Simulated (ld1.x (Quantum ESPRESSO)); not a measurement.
**PBE ultrasoft dataset for francium (Fr), fully relativistic all-electron reference.**

| Property | Result |
| --- | --- |
| Element | francium |
| Generator | ld1.x (Quantum ESPRESSO) 7.5 |
| Type | ultrasoft |
| Functional | PBE |
| Relativity | fully relativistic |
| Frozen core | [Rn] |
| Valence charge | 1 |
| Reference configuration | 7s1 7p0 |
| Partial waves | 7s (bound): rcut 3.80, rcutus 4.75 bohr; 7s channel at 0.85 Ry: rcut 3.80, rcutus 4.75 bohr; 7p (bound, empty): rcut 3.30, rcutus 3.65 bohr; 7p channel at 0.5 Ry: rcut 3.30, rcutus 3.65 bohr; 6d channel at -0.1 Ry: rcut 3.95, rcutus 4.35 bohr; 6d channel at 0.25 Ry: rcut 3.95, rcutus 4.35 bohr |
| Local potential | all-electron potential smoothed inside 4.65 bohr (lloc = -1) |
| Core correction | none |
| Augmentation charge | built from norm-conserving waves at rcut, not smoothed further |

Open shells are filled in proportion to 2j + 1 (rel_dist='average').

All-electron outer shells of the reference configuration (PBE, scalar-relativistic, ld1.x):

```tsv
shell	level (eV)	outermost node (bohr)	outermost maximum (bohr)
6p	-12.21	1.01	1.93
7s	-2.17	2.12	4.58
7p	-0.61	2.81	7.00
```

Problem. Does the generator finish with these settings?

Solution. No. ld1.x (Quantum ESPRESSO) 7.5 stopped with "run_pseudo: Errors in PS-KS equation": the pseudo-atom solver did not find the valence states with the expected number of nodes, which is the usual sign of a ghost state. Before that it printed "Warning: n=1, l=0 expected 0 nodes, found 1".

The run behind this lasted 0.88 s of wall time on one thread (processor not recorded).
